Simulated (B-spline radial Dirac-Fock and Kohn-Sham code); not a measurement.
## Dipole and non-dipole photoemission parameters of Og 5d5/2

System: neutral oganesson, configuration [Rn] 5f14 6d10 7s2 7p6 (predicted ground configuration); threshold 387.9 eV (orbital energy of the model). Model: Dirac-Hartree-Slater photoionisation with a Latter tail; cross sections with all multipoles, angular parameters from the dipole term and its interference with E2. Program: a radial finite-basis atomic code.

For linearly polarised light dσ/dΩ = σ/(4π) [1 + β P₂(cos θ) + (δ + γ cos²θ) sin θ cos φ], with θ from the polarisation vector and φ the angle between the beam and the projection of the electron momentum on the plane normal to the polarisation.

```
hν (eV)  σ (kb)       β       γ       δ
    409     207   0.250   0.329  -0.032
    469     188  -0.792  -0.249   0.081
    531       ?       ?       ?       ?
    678     187  -0.455  -0.160   0.100
    800     179  -0.046  -0.022   0.119
    872     172   0.141   0.076   0.113
   1000     158   0.401   0.213   0.093
 1253.6     129   0.734   0.331   0.055
 1486.9     107   0.924   0.328   0.030
   2050    69.0   1.178   0.196   0.004
   2400    53.7   1.264   0.112  -0.001
   3000    36.4   1.353   0.013  -0.001
   3860    22.6   1.417  -0.031   0.006
   4240    18.7   1.433  -0.024   0.010
   4380    17.4   1.437  -0.018   0.012
   4700    15.0   1.445   0.001   0.015
 8047.8    4.36   1.436   0.396   0.055
  15000   0.832   1.319   1.312   0.138
```

Task: Give the values at 531 eV.

Result: σ = 186 kb, β = -0.961, γ = 0.081, δ = -0.024.

Values without a named source are computed, but for edge energies of neutral atoms, which are taken from tables.
